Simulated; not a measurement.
Single points on InMe2(OH) (C2H7InO).

```yaml
crystal:
  periodic: [false, false, false]
  atoms:
    - {symbol: In, position_ang: [-0.076848, -0.252620, 0.024969]}
    - {symbol: C, position_ang: [2.071201, -0.523225, -0.110646]}
    - {symbol: H, position_ang: [2.531078, 0.195807, -0.814772]}
    - {symbol: H, position_ang: [2.270040, -1.559407, -0.443387]}
    - {symbol: H, position_ang: [2.517168, -0.376424, 0.892958]}
    - {symbol: C, position_ang: [-1.452643, 1.437696, -0.044272]}
    - {symbol: H, position_ang: [-1.220509, 2.135841, 0.783977]}
    - {symbol: H, position_ang: [-2.500252, 1.093928, 0.048987]}
    - {symbol: H, position_ang: [-1.326915, 1.975753, -1.004416]}
    - {symbol: O, position_ang: [-0.921337, -2.093648, 0.287840]}
    - {symbol: H, position_ang: [-1.890983, -2.033691, 0.378751]}
basis:
  gaussian: {orbitals: def2-TZVPD, initial_orbitals: start.molden}
hamiltonian: {xc: pbe, dispersion: d4}
scf: {omitted_lower_state_checks: [starts]}
output: {orbitals: {seedname: orbitals}}
```

The file start.molden holds the orbitals of an earlier run on this structure, at another level or in another basis.

```sh
$ dft run in.yaml --threads 4 --pin off --events-out ev --progress --plain --max-ram 3916MiB
```

Output, abridged:

```
Functional definition: PBE
1320 factors; their error is unknown
mean field evaluation 1: about -9405.8995 eV, gradient 9.7e0 eV
mean field evaluation 2: about -9406.0954 eV, gradient 2.7e-1 eV
mean field evaluation 4: about -9406.0649 eV, gradient 7.8e-4 eV
mean field -9406.06487685 eV, -345.6665085646 hartree, gradient 1.0e-5 eV, S^2 0.000000; 0 other end points of the search recorded, 0 dependent functions left out
reference -9406.06493486 eV, -345.6665106961 hartree; 24, 24 occupied and 209, 209 virtual orbitals, 1320 factors
Total energy: -9406.23365940 eV, -345.6727112089 hartree
Checks for a lower state left out: starts
```

Run time 1.8 s (4 threads of Arm Neoverse V2 on a shared host).

As the first input, with `gaussian: {orbitals: def2-TZVP, initial_orbitals: start.molden}`, `hamiltonian: {xc: r2scan, dispersion: d4}` (abridged; 2.2 s):

```
Functional definition: r2SCAN
mean field -9410.77787473 eV, -345.8397080422 hartree, gradient 2.3e-5 eV, S^2 0.000000
Total energy: -9410.81994096 eV, -345.8412539474 hartree
Checks for a lower state left out: starts
```

The first input with `hamiltonian: {xc: pbe0, dispersion: d4}` (abridged; 2.4 s):

```
Functional definition: PBE0
mean field -9406.32851444 eV, -345.6761970674 hartree, gradient 1.2e-5 eV, S^2 0.000000
Total energy: -9406.47221273 eV, -345.6814778818 hartree
Checks for a lower state left out: starts
```

The first input with `gaussian: {orbitals: def2-SVP, initial_orbitals: start.molden}` (abridged; 0.65 s):

```
Functional definition: PBE
mean field -9400.53703212 eV, -345.4633640175 hartree, gradient 4.2e-5 eV, S^2 0.000000
Total energy: -9400.70580557 eV, -345.4695663276 hartree
Checks for a lower state left out: starts
```

As the first input, with `gaussian: {orbitals: def2-TZVP, initial_orbitals: start.molden}`, `hamiltonian: {xc: {name: LC-wPBE}}` (abridged; 1.5 s):

```
Functional definition: LC-wPBE
mean field -9409.62832792 eV, -345.7974629758 hartree, gradient 1.4e-5 eV, S^2 0.000000
Total energy: -9409.62832793 eV, -345.7974629762 hartree
Checks for a lower state left out: starts
```

First input, but with `gaussian: {orbitals: def2-TZVP, initial_orbitals: start.molden}`, `hamiltonian: {xc: pbe0, dispersion: d4}` (abridged; 1.6 s):

```
Functional definition: PBE0
mean field -9406.26436946 eV, -345.6738397825 hartree, gradient 2.7e-5 eV, S^2 0.000000
Total energy: -9406.40806897 eV, -345.6791206422 hartree
Checks for a lower state left out: starts
```

First input, but with `gaussian: {orbitals: def2-TZVP, initial_orbitals: start.molden}`, `hamiltonian: {xc: {name: B2PLYP}}` and without the key `output` (abridged; 2.6 s):

```
Functional definition: B2PLYP
mean field -9393.93560422 eV, -345.2207660170 hartree, gradient 4.4e-6 eV, S^2 0.000000
7 core orbitals not correlated: weight in the atoms' cores, before any rotation towards them, 1.000 or more for the frozen orbitals, at most 0.000 for the correlated occupied ones
second order -29.20614229 eV of doubles, -0.00000000 eV of singles
Total energy: -9401.82145985 eV, -345.5105658662 hartree
Checks for a lower state left out: starts
```

Geometry: PBE-D4/def2-SVP.

In the def2 sets In takes a core potential; there is no spin–orbit coupling. LC-ωPBE has ω = 0.4 bohr⁻¹. Correlated methods freeze 7 core orbitals; core or outer-core shells of In are correlated, in sets that lack core-valence functions.
